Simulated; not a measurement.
The numbers below are computed, except where a source is named.
Species: U+. Configuration: [Rn] 5f3 7s2. Level of theory: Dirac Kohn-Sham, BLYP, spin-unpolarised, spherical densities, point nucleus; open shells fill j = l - 1/2 first (a radial shooting solver on a logarithmic mesh with Libxc functionals).

Normalised radial functions P(r) = r R(r) (large component), r in bohr:

```
   r/bohr * 5d3/2, o 6p3/2 (the largest magnitude, 1.17, reaches the edge; | marks zero, & curves that meet)
0.0008759                             &
 0.001416                             &
 0.002269                             &
 0.003667                             &
  0.00588                             *o
 0.009426                             *o
  0.01523                             |*o
  0.02442                             | *o
  0.03915                             |  o *
  0.06327                             o         *
   0.1014                        o    |         *
   0.1639                          * o|
   0.2628             *               |      o
   0.4214                           o *
   0.6809                   o         |                          *
    1.092                             |        o           *
     1.75                             |    *              o
    2.828                             *        o
    4.535                             *o
    7.328                             &
    11.75                             &
```

5d3/2: eigenvalue -110.04 eV, 2 radial nodes at r = 0.153, 0.420 bohr, <r> = 0.869 bohr, 90 % of the charge inside 1.27 bohr. 6p3/2: eigenvalue -27.950 eV, 4 radial nodes at r = 0.0623, 0.175, 0.402, 0.914 bohr, <r> = 1.88 bohr, 90 % of the charge inside 2.72 bohr.

The calculation behind this took 0.28 s (wall time) on one thread (processor not recorded).
